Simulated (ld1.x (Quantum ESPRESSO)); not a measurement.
# Building the ultrasoft potential for ytterbium (Yb) (LDA (PZ), scalar-relativistic).

| Property | Result |
| --- | --- |
| Element | Yb (Z = 70) |
| Generator | ld1.x (Quantum ESPRESSO) 7.5 |
| Type | ultrasoft |
| Functional | LDA (PZ) |
| Relativity | scalar-relativistic |
| Frozen core | [Kr] 4d10 4f14 |
| Valence charge | 10 |
| Reference configuration | 5s2 5p6 5d0 6s1 6p1 |
| Partial waves | 5s (bound): rcut 2.15, rcutus 2.35 bohr; 6s (bound): rcut 2.15, rcutus 2.35 bohr; 5p (bound): rcut 1.90, rcutus 2.25 bohr; 6p (bound): rcut 1.90, rcutus 2.25 bohr; 5d (bound, empty): rcut 3.40, rcutus 3.80 bohr; 5d channel at 1.25 Ry: rcut 3.40, rcutus 3.80 bohr |
| Local potential | all-electron potential smoothed inside 3.35 bohr (lloc = -1) |
| Core correction | none |
| Augmentation charge | PSQ, radius 1.50 bohr |

All-electron outer shells of the reference configuration (LDA (PZ), scalar-relativistic, ld1.x):

```csv
shell,level (eV),outermost node (bohr),outermost maximum (bohr)
4d,-179.37,0.24,0.49
5s,-56.75,0.58,1.07
5p,-29.22,0.62,1.24
6s,-5.02,1.46,3.16
4f,-4.84,–,0.49
5d,-1.95,0.70,2.02
6p,-1.86,1.80,4.49
```

Problem. Does this generation succeed?

Solution. No. ld1.x (Quantum ESPRESSO) 7.5 stopped with "compute_chi: n is too large": near the origin the numerical χ = (ε − T − V_loc)φ did not join its small-r series within 0.05 bohr.

Timing: the run behind this lasted 0.16 s of wall time on one thread (processor not recorded).
